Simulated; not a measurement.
All-electron atom: He+ in 1s1 (the NIST ground configuration). Method: non-relativistic Kohn-Sham, PBE, spin-polarised, spherical densities, point nucleus; open shells are filled with parallel spins first; computed with a radial shooting solver on a logarithmic mesh with Libxc functionals.

Radial electron density D(r) = 4 pi r^2 rho(r):

```
   r/bohr * D(r) (the largest magnitude, 1.07, reaches the edge; | marks zero)
  0.05755 |   *
    0.067 |     *
  0.07799 |      *
   0.0908 |         *
   0.1057 |           *
   0.1231 |              *
   0.1433 |                  *
   0.1668 |                       *
   0.1942 |                            *
    0.226 |                                 *
   0.2631 |                                       *
   0.3063 |                                            *
   0.3566 |                                                 *
   0.4151 |                                                    *
   0.4833 |                                                      *
   0.5626 |                                                     *
    0.655 |                                                  *
   0.7625 |                                            *
   0.8877 |                                    *
    1.033 |                           *
    1.203 |                   *
    1.401 |           *
     1.63 |      *
    1.898 |  *
     2.21 |*
    2.572 *
    2.995 *
```

D(r) has 1 maximum, at r = 0.495 bohr.

Time and hardware: the run behind this took 0.03 s (wall time) on one thread (processor not recorded).
